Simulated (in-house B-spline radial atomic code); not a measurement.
**RPA and G0W0 on BHandHLYP: neutral oganesson**

Configuration [Rn] 5f14 6d10 7s2 7p6, mean-field start BHandHLYP. Computed with an all-electron radial atomic-structure program (B-spline basis): all electrons, scalar-relativistic (spin-free one-electron X2C), finite nucleus, each spin shell either full or empty, empty states to l = 9 with an (l + 1/2)⁻⁴ tail; G0W0 by contour deformation at full frequency.

Without the two-electron picture change, the correlation of inner shells comes somewhat too large for so heavy an element.

Spin-orbit coupling, left out, splits p levels strongly here.

Command:
```bash
python run_gw.py task.json out
```
Settings (radii: box in bohr, nucleus in fm):
```
Z                        118
electrons                118
configuration            [Rn] 5f14 6d10 7s2 7p6
hamiltonian              x2c
method                   bhandhlyp
lmax                     9
rms_radius               6.13519
spin_polarised           False
box_radius               40
intervals                71
```

Cost of the run: 18 s on 1 thread of Arm Neoverse N1, on a shared host.

Energies (hartree):

| term | value |
| --- | --- |
| mean-field total | -54322.75715 |
| Hartree-Fock functional on these orbitals | -54307.23786 |
| direct second order | -12.742 |
| second-order exchange | 3.0458 |
| SOSEX correction | 2.909 |

(1) What is the RPA correlation energy, and what remains with SOSEX?

Quasi-particle levels (eV):

| level | occupied | mean field | Σx - vxc | Σc | QP weight | G0W0 |
| --- | --- | --- | --- | --- | --- | --- |
| 7p | yes | -9.218 | -1.39 | ? | ? | ? |

G0W0 = mean field + (Σx - vxc) + Σc, with Σc (partial-wave tail included) taken at the quasi-particle energy. Only the outer levels were computed. Levels of low weight are left out.

(2) Where does G0W0 put 7p?

## Answers

(1) RPA gives -11.353 hartree (-2.62 eV per electron); RPA + SOSEX gives -8.4442, and the second-order doubles -9.6961 hartree (no singles). RPA lacks exchange-type terms and so overcorrelates at short range.

(2) At -11.267 eV, with Σc = -0.65 eV and a quasi-particle weight of 0.918.
